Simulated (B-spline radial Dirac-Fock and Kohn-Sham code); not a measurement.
Compton profile of Es⁸⁹⁺

System: einsteinium as Es⁸⁹⁺ in the configuration [He] 2s2 2p6.

Calculated with a radial finite-basis atomic code, using the impulse approximation on Dirac-Fock densities. pz is in atomic units of momentum; subshell profiles are per electron, for a selection of subshells; open shells are spread over both j values by their weights.

```
 pz   J total  J 1s1/2   J 2s1/2   J 2p3/2
  0    0.1367  0.00657    0.0234    0.0137
  2    0.1363  0.00657    0.0231    0.0137
2.8    0.1359  0.00656    0.0229    0.0137
4.1    0.1349  0.00655    0.0225    0.0136
  6    0.1328  0.00652    0.0215    0.0136
8.7    0.1285  0.00646    0.0196    0.0135
 13    0.1188  0.00633    0.0159    0.0131
 18    0.1042  0.00613    0.0114    0.0121
 27   0.07504  0.00563   0.00500   0.00912
 38   0.04581  0.00489   0.00150   0.00527
 56   0.02064  0.00364  0.000572   0.00172
 81  0.008580  0.00223  0.000517  0.000356
120  0.003085  0.00101  0.000267  4.39e-05
```

J(0) = 0.1367. The 2p3/2 subshell gives the largest part, 40 %.

Mean momentum ⟨p⟩ by subshell (a.u.): 1s1/2 130, 2s1/2 46.6, 2p1/2 59.8, 2p3/2 45.9.
